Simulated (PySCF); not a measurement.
## `C[Se]/C1=C/CC/C=C\CC1`, C$_{9}$H$_{14}$Se

Geometry (Å), atoms numbered from 1 in this order:
```xyz
24

C     3.557   -0.310   -0.917
Se    2.461    1.268   -0.704
C     0.867    0.508    0.004
C     0.704   -0.799    0.262
C    -0.567   -1.429    0.765
C    -1.684   -1.558   -0.302
C    -2.733   -0.482   -0.239
C    -2.566    0.818   -0.509
C    -1.291    1.491   -0.935
C    -0.206    1.552    0.169
H     3.082   -1.021   -1.607
H     3.744   -0.788    0.054
H     4.511    0.027   -1.345
H     1.532   -1.486    0.067
H    -0.320   -2.433    1.143
H    -0.965   -0.869    1.628
H    -1.214   -1.572   -1.302
H    -2.181   -2.533   -0.186
H    -3.733   -0.800    0.081
H    -3.440    1.469   -0.389
H    -0.862    0.978   -1.814
H    -1.525    2.513   -1.264
H    -0.680    1.438    1.158
H     0.258    2.552    0.172
```

The calculation used PySCF, TDDFT CAM-B3LYP/def2-SVP circular dichroism and optical rotation, one conformer, gas phase. Geometry: PBE0-D3(BJ)/def2-SVP.

The calculation is non-relativistic, which matters for the atoms heavier than Zn. States above about 6.8 eV (minus the energy of the highest occupied orbital) lie near or above the ionisation threshold and depend on the basis. No stereocentre is labelled: unless the shape is locked (an allene, a helicene, a hindered biaryl), the mirror image is equally populated and a measured rotation or CD is zero.

Question: What is the specific rotation at 633, 589.3, 546, 436, 405, 365, 355 nm?

Answer: [α] in deg dm⁻¹ (g/mL)⁻¹:
| λ (nm) | origin-invariant length gauge | modified velocity gauge | length gauge (centre of mass) | isotropic polarisability (au) |
| --- | --- | --- | --- | --- |
| 633 | -262.7 | -238.5 | -261.7 | 118.2 |
| 589.3 | -313.3 | -284.6 | -312.2 | 118.7 |
| 546 | -380.6 | -345.9 | -379.3 | 119.3 |
| 436 | -714.8 | -650.5 | -712.6 | 122.0 |
| 405 | -902.5 | -821.9 | -899.9 | 123.3 |
| 365 | -1298.4 | -1183.3 | -1295.1 | 125.6 |
| 355 | -1443.8 | -1316.0 | -1440.3 | 126.3 |

Question: And for the mirror image at 589.3 nm?

Answer: +313.3 deg dm⁻¹ (g/mL)⁻¹ (origin-invariant length gauge): the same size and the opposite sign.

Question: What is the molar rotation [Φ] = [α]·M/100 of the geometry above at 589.3 nm?

Answer: With M = 201.18 g/mol, -630.3 deg cm² dmol⁻¹ (origin-invariant length gauge).

The first excitation lies at 5.00 eV (248 nm) with R = -5.6 × 10⁻⁴⁰ esu² cm² (velocity form).

The PySCF run behind this (24 atoms in its input) took 3.6 min (wall time) on one thread of Arm Neoverse V2, with a peak memory of 1.3 GiB. The host was shared with other jobs, which can slow a run.
